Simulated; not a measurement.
Task: Coulomb parameter of the 6d shell of the hassium ion Hs2+ in the model configuration [Rn] 5f14 6d4.5 7s1.5, as a second difference U = [E(n + 0.5) + E(n - 0.5) - 2 E(n)] / (0.5)^2 with all orbitals relaxed. "Bare": the charge of the atom changes with n. "Screened": the 7s shell takes up the change at fixed total charge, which measures U(6d,6d) + U(7s,7s) - 2 U(6d,7s). Method: scalar-relativistic Kohn-Sham, SCAN, spin-unpolarised, spherical densities, finite nucleus; meta-GGA in the generalised Kohn-Sham scheme; Fermi nuclear charge, rms radius 5.97 fm (estimated from 0.836 A^(1/3) + 0.57 fm); computed with a radial shooting solver on a logarithmic mesh with Libxc functionals. Estimate both.

Result: U(bare) = 10.718 eV, U(screened by 7s) = 0.400 eV, against the Slater integral F0(6d,6d) = 13.174 eV with frozen orbitals.

Timing: 5 timed runs behind this took 0.22 to 0.23 s of wall time each (median 0.22 s), on one thread (processor not recorded).
